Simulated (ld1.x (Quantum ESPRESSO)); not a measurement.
**BLYP PAW dataset for Sm (Z = 62), scalar-relativistic all-electron reference.**

The input file (ld1.x (Quantum ESPRESSO) 7.5):

```
&input
   title='Sm', zed=62., rel=1, dft='BLYP', iswitch=3,
   config='[Xe] 4f6 5d0 6s1 6p1',
   nld=3, rlderiv=4.25, eminld=-5.0, emaxld=5.0, deld=0.02
 /
 &inputp
   pseudotype=3, lpaw=.true., tm=.true., lloc=-2, rcloc=2.60,
   nlcc=.true., new_core_ps=.true.,
   which_augfun='GAUSS', rmatch_augfun=1.70,
   file_pseudopw='Sm.UPF', file_wfcaegen='ae.wfc', file_wfcncgen='nc.wfc', file_beta='beta', file_chi='chi', file_wfcusgen='us.wfc'
 /
6
5S  1  0   2.00   0.00  1.80  2.10  0.0
6S  2  0   1.00   0.00  1.80  2.10  0.0
5P  2  1   6.00   0.00  2.15  2.65  0.0
6P  3  1   1.00   0.00  2.15  2.65  0.0
5D  3  2   0.00   0.00  3.40  3.90  0.0
5D  3  2   0.00   2.85  3.40  3.90  0.0
 &test
   configts(1)='5s2 5p6 5d0 6s1 6p1'
 /
```

Command:

```bash
ld1.x < Sm.in > Sm.out
```

The program printed (shortened: banner, matrices, multipoles, cross overlaps and the repeated all-electron block are left out):

```
Program LD1 v.7.5
     --------------------------- All-electron run ----------------------------

     Sm
     scalar relativistic calculation

     atomic number is 62.00
     dft =BLYP   lsd =0 sic =0 latt =0  beta=0.20 tr2=1.0E-14
     Exchange-correlation= BLYP
                           (   1   3   1   3   0   0   0)
     mesh =1259 r(mesh) =  99.27220 a.u. xmin = -7.00 dx = 0.01250
     1 Ry =  13.60569312 eV, c = 137.03599908

     n l     nl                  e(Ry)          e(Ha)          e(eV)
     1 0     1S 1( 2.00)     -3431.4413     -1715.7206    -46687.1367
     2 0     2S 1( 2.00)      -560.7983      -280.3991     -7630.0493
     2 1     2P 1( 6.00)      -500.2629      -250.1314     -6806.4234
     3 0     3S 1( 2.00)      -122.9108       -61.4554     -1672.2862
     3 1     3P 1( 6.00)      -103.9918       -51.9959     -1414.8800
     4 0     4S 1( 2.00)       -24.4724       -12.2362      -332.9644
     4 1     4P 1( 6.00)       -18.2561        -9.1281      -248.3871
     3 2     3D 1(10.00)       -78.3808       -39.1904     -1066.4256
     5 0     5S 1( 2.00)        -3.2602        -1.6301       -44.3578
     5 1     5P 1( 6.00)        -1.7854        -0.8927       -24.2920
     4 2     4D 1(10.00)        -9.5394        -4.7697      -129.7897
     4 3     4F 1( 6.00)        -0.2595        -0.1297        -3.5303
     5 2     5D 1( 0.00)        -0.1870        -0.0935        -2.5438
     6 0     6S 1( 1.00)        -0.3096        -0.1548        -4.2120
     6 1     6P 1( 1.00)        -0.1181        -0.0590        -1.6068

     final scf error:  5.1E-15 reached in  31 iterations

     Etot =  -20855.840247 Ry,  -10427.920124 Ha, -283758.162223 eV

     Ekin =   22296.161888 Ry,   11148.080944 Ha,  303354.736467 eV
     Encl =  -50766.323224 Ry,  -25383.161612 Ha, -690711.014774 eV
     Eh   =    8086.318249 Ry,    4043.159124 Ha,  110019.964590 eV
     Exc  =    -471.997159 Ry,    -235.998580 Ha,   -6421.848506 eV

     normalization and overlap integrals

     s(1S/1S) =  1.000000  <r> =   0.0227  <r2> =    0.0007  r(max) =   0.0144
     s(2S/2S) =  1.000000  <r> =   0.0970  <r2> =    0.0111  r(max) =   0.0819
     s(2P/2P) =  1.000000  <r> =   0.0855  <r2> =    0.0089  r(max) =   0.0662
     s(3S/3S) =  1.000000  <r> =   0.2550  <r2> =    0.0743  r(max) =   0.2341
     s(3P/3P) =  1.000000  <r> =   0.2533  <r2> =    0.0744  r(max) =   0.2283
     s(4S/4S) =  1.000000  <r> =   0.5791  <r2> =    0.3785  r(max) =   0.5408
     s(4P/4P) =  1.000000  <r> =   0.6133  <r2> =    0.4278  r(max) =   0.5615
     s(3D/3D) =  1.000000  <r> =   0.2310  <r2> =    0.0627  r(max) =   0.1869
     s(5S/5S) =  1.000000  <r> =   1.4090  <r2> =    2.2356  r(max) =   1.2654
     s(5P/5P) =  1.000000  <r> =   1.6609  <r2> =    3.1408  r(max) =   1.4339
     s(4D/4D) =  1.000000  <r> =   0.6708  <r2> =    0.5223  r(max) =   0.5903
     s(4F/4F) =  1.000000  <r> =   1.0148  <r2> =    1.4450  r(max) =   0.6129
     s(5D/5D) =  1.000000  <r> =   3.1069  <r2> =   11.9537  r(max) =   2.1660
     s(6S/6S) =  1.000000  <r> =   4.1645  <r2> =   19.7154  r(max) =   3.5267
     s(6P/6P) =  1.000000  <r> =   5.8539  <r2> =   39.4470  r(max) =   4.8204

     ------------------------ End of All-electron run ------------------------

     --------------------- Generating PAW atomic setup --------------------

      Generating local potential from pseudized AE potential:
      Matching radius rcloc =   2.6000
      Enforcing V''(0)=0 (lloc=-2)

      Local pseudo, rcloc= 2.580 Estimated cut-off energy=     4.84 Ry

      Computing core charge for nlcc:

       r > 1.08 : true rho core
      Core charge pseudized with two Bessel functions
      Integrated core pseudo-charge :  22.84
      Wfc-us  5S rcutus= 2.112  Estimated cut-off energy=    12.12 Ry
      Wfc-us  6S rcutus= 2.112  Estimated cut-off energy=    23.93 Ry
      Wfc-us  5P rcutus= 2.646  Estimated cut-off energy=    12.20 Ry
      Wfc-us  6P rcutus= 2.646  Estimated cut-off energy=    22.62 Ry
      Wfc-us  5D rcutus= 3.947  Estimated cut-off energy=     7.45 Ry
      Wfc-us  5D rcutus= 3.947  Estimated cut-off energy=    10.93 Ry

     Required augmentation: GAUSS   radius:    1.700000
     Message from routine us2paw:
     GAUSS augmentation functions are ususally harder than BESSEL; use BESSEL instead unless you have discontinuity in local potential

     Estimated PAW energy = -519.771241 Ryd

     ------------------- End of pseudopotential generation -------------------

     Computing logarithmic derivative in   4.22760
     Computing logarithmic derivative in   4.22760
     Computing the partial wave expansion
     R is outside the sphere for l=    0 j= 0.00
     R is outside the sphere for l=    0 j= 0.00
     R is outside the sphere for l=    1 j= 0.00
     R is outside the sphere for l=    1 j= 0.00
     R is outside the sphere for l=    2 j= 0.00
     R is outside the sphere for l=    2 j= 0.00

     ---------------------- Testing the pseudopotential ----------------------

     Sm
     scalar relativistic calculation

     atomic number is 62.00   valence charge is 10.00
     dft = SLA  LYP  B88  BLYP   lsd =0 sic =0 latt =0  beta=0.20 tr2=1.0E-14
     mesh =1259 r(mesh) =  99.27220 xmin = -7.00 dx = 0.01250

     n l     nl             e AE (Ry)        e PS (Ry)    De AE-PS (Ry)
     1 0     5S   1( 2.00)       -3.26024       -3.26020       -0.00004
     2 1     5P   1( 6.00)       -1.78543       -1.78540       -0.00003
     3 2     5D   1( 0.00)       -0.18697       -0.18696       -0.00001
     2 0     6S   1( 1.00)       -0.30958       -0.30957       -0.00001
     3 1     6P   1( 1.00)       -0.11810       -0.11809       -0.00000

     eps = 8.3E-15  iter =  8

     Etot =  -20855.840247 Ry,  -10427.920124 Ha, -283758.162223 eV
     Etotps =  -519.771237 Ry,    -259.885619 Ha,   -7071.847945 eV

     Ekin =     120.187134 Ry,      60.093567 Ha,    1635.229263 eV
     Encl =    -212.370766 Ry,    -106.185383 Ha,   -2889.451469 eV
     Ehrt =      44.409677 Ry,      22.204838 Ha,     604.224435 eV
     Ecxc =    -471.997282 Ry,    -235.998641 Ha,   -6421.850174 eV
     (Ecc =     -61.585008 Ry,     -30.792504 Ha,    -837.906723 eV)

     ---------------------- End of pseudopotential test ----------------------
```

Generation and configuration tests took about 2.5 s on one core of a shared server CPU.

Transferability test of the new file with ld1.x, input:

```
&input
   title='Sm', zed=62., rel=1, dft='BLYP', iswitch=2,
   config='[Xe] 4f6 5d0 6s1 6p1'
 /
 &test
   file_pseudo='Sm.UPF', nconf=8,
   configts(1)='5s2 5p6 5d0 6s1 6p1',
   configts(2)='5s2 5p6 5d0 6s2 6p0',
   configts(3)='5s2 5p6 5d0 6s1 6p0',
   configts(4)='5s2 5p6 5d0 6s0 6p0',
   configts(5)='5s1 5p6 5d0 6s2 6p0',
   configts(6)='5s2 5p6 5d0 6s0 6p1',
   configts(7)='5s2 5p6 5d1 6s1 6p0',
   configts(8)='5s2 5p6 5d0 6s1.5 6p0'
 /
```

```bash
ld1.x < Sm.test.in > Sm.test.out
```

Pseudopotential blocks of its output, shortened (energy terms left out; the distinct warnings before each block abridged to one line each):

```
     ---------------------- Testing the pseudopotential ----------------------

     n l     nl             e AE (Ry)        e PS (Ry)    De AE-PS (Ry)
     1 0     5S   1( 2.00)       -3.26024       -3.26020       -0.00004
     2 1     5P   1( 6.00)       -1.78543       -1.78540       -0.00003
     3 2     5D   1( 0.00)       -0.18697       -0.18696       -0.00001
     2 0     6S   1( 1.00)       -0.30958       -0.30957       -0.00001
     3 1     6P   1( 1.00)       -0.11810       -0.11809       -0.00000

     eps = 5.6E-15  iter =  4

     Etot =  -20855.840247 Ry,  -10427.920124 Ha, -283758.162223 eV
     Etotps =  -519.771236 Ry,    -259.885618 Ha,   -7071.847931 eV

     ---------------------- End of pseudopotential test ----------------------

          ---------------------- Testing the pseudopotential ----------------------

     n l     nl             e AE (Ry)        e PS (Ry)    De AE-PS (Ry)
     1 0     5S   1( 2.00)       -3.16257       -3.15608       -0.00648  !
     2 1     5P   1( 6.00)       -1.68881       -1.68349       -0.00532  !
     3 2     5D   1( 0.00)       -0.11310       -0.11118       -0.00192
     2 0     6S   1( 2.00)       -0.25353       -0.25260       -0.00094
     3 1     6P   1( 0.00)       -0.07802       -0.07761       -0.00041

     eps = 6.7E-15  iter = 11

     Etot =  -20856.023680 Ry,  -10428.011840 Ha, -283760.657951 eV
     Etotps =  -519.954506 Ry,    -259.977253 Ha,   -7074.341448 eV
     dEtot_ae =      -0.183433 Ry
     dEtot_ps =      -0.183270 Ry,   Delta E=      -0.000162 Ry

     ---------------------- End of pseudopotential test ----------------------

          ---------------------- Testing the pseudopotential ----------------------

     n l     nl             e AE (Ry)        e PS (Ry)    De AE-PS (Ry)
     1 0     5S   1( 2.00)       -3.61861       -3.62547        0.00685  !
     2 1     5P   1( 6.00)       -2.14325       -2.14891        0.00566  !
     3 2     5D   1( 0.00)       -0.52462       -0.52760        0.00298
     2 0     6S   1( 1.00)       -0.62135       -0.62284        0.00150
     3 1     6P   1( 0.00)       -0.38898       -0.38987        0.00089

     eps = 7.8E-15  iter = 21

     Etot =  -20855.590879 Ry,  -10427.795439 Ha, -283754.769397 eV
     Etotps =  -519.521459 Ry,    -259.760729 Ha,   -7068.449537 eV
     dEtot_ae =       0.249368 Ry
     dEtot_ps =       0.249777 Ry,   Delta E=      -0.000409 Ry

     ---------------------- End of pseudopotential test ----------------------

          ---------------------- Testing the pseudopotential ----------------------

     n l     nl             e AE (Ry)        e PS (Ry)    De AE-PS (Ry)
     1 0     5S   1( 2.00)       -4.15214       -4.17727        0.02513  !
     2 1     5P   1( 6.00)       -2.67227       -2.69314        0.02086  !
     3 2     5D   1( 0.00)       -1.00257       -1.01358        0.01101  !
     2 0     6S   1( 0.00)       -1.03095       -1.03900        0.00804  !
     3 1     6P   1( 0.00)       -0.73844       -0.74687        0.00843  !

     eps = 3.2E-15  iter = 12

     Etot =  -20854.767081 Ry,  -10427.383541 Ha, -283743.561062 eV
     Etotps =  -518.693415 Ry,    -259.346708 Ha,   -7057.183432 eV
     dEtot_ae =       1.073166 Ry
     dEtot_ps =       1.077821 Ry,   Delta E=      -0.004655 Ry

     ---------------------- End of pseudopotential test ----------------------

          Warning: n=1, l=0 expected 0 nodes, found 1
     Warning: n=2, l=1 expected 0 nodes, found 1
     ---------------------- Testing the pseudopotential ----------------------

     n l     nl             e AE (Ry)        e PS (Ry)    De AE-PS (Ry)
     1 0     5S   1( 1.00)       -3.99399       -4.06494        0.07095  !
     2 1     5P   1( 6.00)       -2.47735       -2.53327        0.05592  !
     3 2     5D   1( 0.00)       -0.72283       -0.74368        0.02084  !
     2 0     6S   1( 2.00)       -0.72300       -0.73285        0.00985  !
     3 1     6P   1( 0.00)       -0.45303       -0.46200        0.00896  !

     eps = 7.3E-15  iter = 17

     Etot =  -20852.459419 Ry,  -10426.229710 Ha, -283712.163715 eV
     Etotps =  -516.352145 Ry,    -258.176072 Ha,   -7025.328828 eV
     dEtot_ae =       3.380828 Ry
     dEtot_ps =       3.419091 Ry,   Delta E=      -0.038263 Ry

     ---------------------- End of pseudopotential test ----------------------

          ---------------------- Testing the pseudopotential ----------------------

     n l     nl             e AE (Ry)        e PS (Ry)    De AE-PS (Ry)
     1 0     5S   1( 2.00)       -3.70841       -3.71954        0.01113  !
     2 1     5P   1( 6.00)       -2.23128       -2.24043        0.00915  !
     3 2     5D   1( 0.00)       -0.59444       -0.59824        0.00380
     2 0     6S   1( 0.00)       -0.67330       -0.67553        0.00224
     3 1     6P   1( 1.00)       -0.43200       -0.43361        0.00161

     eps = 6.6E-15  iter = 58

     Etot =  -20855.354256 Ry,  -10427.677128 Ha, -283751.549985 eV
     Etotps =  -519.284125 Ry,    -259.642063 Ha,   -7065.220454 eV
     dEtot_ae =       0.485991 Ry
     dEtot_ps =       0.487111 Ry,   Delta E=      -0.001120 Ry

     ---------------------- End of pseudopotential test ----------------------

          ---------------------- Testing the pseudopotential ----------------------

     n l     nl             e AE (Ry)        e PS (Ry)    De AE-PS (Ry)
     1 0     5S   1( 2.00)       -3.08545       -3.06944       -0.01601  !
     2 1     5P   1( 6.00)       -1.61625       -1.60313       -0.01312  !
     3 2     5D   1( 1.00)       -0.07571       -0.07224       -0.00347
     2 0     6S   1( 1.00)       -0.23194       -0.23017       -0.00177
     3 1     6P   1( 0.00)       -0.07040       -0.07003       -0.00037

     eps = 8.7E-15  iter = 30

     Etot =  -20855.874477 Ry,  -10427.937239 Ha, -283758.627948 eV
     Etotps =  -519.803817 Ry,    -259.901909 Ha,   -7072.291223 eV
     dEtot_ae =      -0.034230 Ry
     dEtot_ps =      -0.032581 Ry,   Delta E=      -0.001649 Ry

     ---------------------- End of pseudopotential test ----------------------

          ---------------------- Testing the pseudopotential ----------------------

     n l     nl             e AE (Ry)        e PS (Ry)    De AE-PS (Ry)
     1 0     5S   1( 2.00)       -3.37961       -3.37912       -0.00049
     2 1     5P   1( 6.00)       -1.90535       -1.90495       -0.00040
     3 2     5D   1( 0.00)       -0.30909       -0.30917        0.00008
     2 0     6S   1( 1.50)       -0.43075       -0.43071       -0.00004
     3 1     6P   1( 0.00)       -0.22596       -0.22586       -0.00010

     eps = 4.6E-15  iter = 11

     Etot =  -20855.853309 Ry,  -10427.926654 Ha, -283758.339940 eV
     Etotps =  -519.784328 Ry,    -259.892164 Ha,   -7072.026057 eV
     dEtot_ae =      -0.013062 Ry
     dEtot_ps =      -0.013092 Ry,   Delta E=       0.000030 Ry

     ---------------------- End of pseudopotential test ----------------------
```
